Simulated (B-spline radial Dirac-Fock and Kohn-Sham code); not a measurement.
**How the binding energies of No⁶⁹⁺ add up**

System: No⁶⁹⁺, configuration [Ar] 3d10 4s2 4p3; nuclear rms radius 5.8989 fm (A = 259).

Input file task.json (cfg lists n, l and occupation; rrms is the nuclear radius in fm):

```json
{"items": [{
  "Z": 102,
  "q": 69,
  "cfg": [[1, 0, 2], [2, 0, 2], [2, 1, 6], [3, 0, 2], [3, 1, 6], [3, 2, 10], [4, 0, 2], [4, 1, 3]],
  "A": 259,
  "rrms": 5.8989,
  "do": ["binding"]
}]}
```

Command: `python xray_run.py task.json out`

Level of theory: Dirac-Fock (average of configuration) total-energy differences with a finite nucleus, the Breit interaction including its frequency dependence, and self-energy and vacuum-polarisation corrections; a radial B-spline solver. The model has no electron correlation. Energies are counted from the vacuum level. Subshells whose hole state is unreliable or did not converge are left out.

All terms are in eV, carry their sign (relaxation lowers the binding energy) and add up to the binding energy; ⟨r⟩ is the mean radius of the orbital in the initial state.

| subshell | −ε (Koopmans) | relaxation | Gaunt | retardation | QED | binding energy | ⟨r⟩ (bohr) |
| --- | --- | --- | --- | --- | --- | --- | --- |
| 1s | 154988.1 | -68.38 | -768.98 | 74.71 | -372.35 | 153853.1 | 0.012 |
| 2s | 33997.3 | -25.11 | -101.52 | 8.43 | -66.48 | 33812.6 | 0.048 |
| 2p3/2 | 26532.2 | -23.60 | -99.54 | 24.91 | -9.64 | 26424.3 | 0.050 |
| 3s | 12075.7 | -5.08 | -23.81 | 2.30 | -16.11 | 12033.0 | 0.123 |
| 3p3/2 | 10035.6 | -4.39 | -22.31 | 5.80 | -2.95 | 10011.8 | 0.134 |
| 3d3/2 | 9413.2 | -6.20 | -17.13 | 1.81 | 0.87 | 9392.6 | 0.115 |
| 3d5/2 | 9105.1 | -5.46 | -12.55 | 1.99 | 0.15 | 9089.3 | 0.120 |
| 4s | 5865.6 | -0.60 | -8.42 | 0.96 | -5.49 | 5852.1 | 0.246 |
| 4p | 5307.5 | -0.56 | -9.38 | 1.86 | -1.02 | 5298.4 | 0.267 |

For the deepest level, K (1s), the Breit terms make up -0.451 % of the binding energy, QED -0.242 % and orbital relaxation -0.044 %.

Going to the tabulated ground configuration of the next ion removes an electron from N2,3 (4p), computed at 5298.4 eV. NIST lists 5110 ± 50 eV as the ionisation energy of this species (theoretical), -188.43 eV from the computed value. Where a p, d or f shell is open in either ion the computed value averages over both j values and all terms, while the table refers to the lowest levels; that difference holds spin-orbit splitting (largest in heavy or highly charged ions), term energies where several electrons share open shells, and correlation, and it can reach 10 % or more.
